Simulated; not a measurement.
Positional isomers: propene cyano+silyl. All species are isolated molecules in the gas phase. One relaxed conformer stands for each flexible species; it need not be the lowest. Strings in code marks are SMILES.

Quantity: electronic energy of isomers of C4H7NSi relative to `C/C=C(/[SiH3])C#N`, in kJ/mol. The restricted reference of `C/C([SiH3])=C/C#N` and `C/C=C(/[SiH3])C#N` is unstable towards unrestricted orbitals.

Case: `C/C([SiH3])=C/C#N`. Geometry of `C/C([SiH3])=C/C#N` (neutral, multiplicity 1, Å):

```xyz
13

C     -1.7252     0.0813    -0.0028
C     -0.2242     0.1530    -0.0045
Si     0.6939    -1.4912     0.0814
C      0.3858     1.3466    -0.0647
C      1.7963     1.5443    -0.0727
N      2.9311     1.7491    -0.0813
H     -2.0870    -0.4234     0.8973
H     -2.1820     1.0710    -0.0500
H     -2.0846    -0.5058    -0.8526
H      0.2745    -2.1789     1.3251
H      2.1548    -1.2994     0.0614
H      0.2591    -2.3128    -1.0725
H     -0.1973     2.2629    -0.1113
```

Q: Give the electronic energy of isomers of C4H7NSi relative to `C/C=C(/[SiH3])C#N` at the level frozen-core MP2/cc-pVTZ // B3LYP-D3(BJ)/def2-TZVP.

A: 13.94 kJ/mol.
